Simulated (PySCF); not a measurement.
## J couplings in SMILES P[SiH2][SeH], H$_{5}$PSeSi

Cartesian coordinates in Å; atom numbers follow the order of the lines, from 1:
```xyz
8

P     1.815   -0.028   -0.287
Si   -0.362    0.571   -0.138
Se   -1.680   -0.712    1.222
H     1.503   -1.378   -0.640
H     1.925   -0.320    1.107
H    -0.905    0.607   -1.529
H    -0.442    1.935    0.463
H    -1.493   -1.920    0.402
```

Calculated values (PySCF 2.14.0): indirect couplings, PBE0/pcJ-1 (dyall-v2z on Se, pcJ-1 with s functions decontracted on P, pcJ-1 with s functions decontracted on Si), gas phase, Gaussian nuclear model, structure from PBE0-D3(BJ)/def2-SVP.

Non-relativistic values:
```csv
coupling,atoms,J (Hz)
"1J(77Se,29Si)",Se3 – Si2,138.8
"1J(77Se,1H)",Se3 – H8,-5.6
"2J(77Se,31P)",Se3 – P1,10.0
"2J(77Se,1H)",Se3 – H6/H7,25.2
"3J(77Se,1H)",Se3 – H4/H5,1.2
```

What do two-component X2C with spin–orbit coupling give?

## Answers


```csv
coupling,atoms,with spin–orbit (Hz)
"1J(77Se,29Si)",Se3 – Si2,158.0
"1J(77Se,1H)",Se3 – H8,-43.4
"2J(77Se,31P)",Se3 – P1,13.9
"2J(77Se,1H)",Se3 – H6/H7,26.1
"3J(77Se,1H)",Se3 – H4/H5,1.0
```

The largest listed coupling, 1J(77Se,29Si), ends at 1.14 times its non-relativistic value. Couplings to P, Si carry a basis uncertainty of about 7 % in this double-zeta set. Equivalent partners are averaged, as under fast rotation. In the static structure 2J(77Se,1H) spreads over -3.3, 55.5 Hz.

Cost: of two timed runs behind this (inputs of 8 atoms), the shorter needed 94 s of wall time and the longer 2.4 min, on one thread of Arm Neoverse N1. The hosts were shared, so the times are rough.
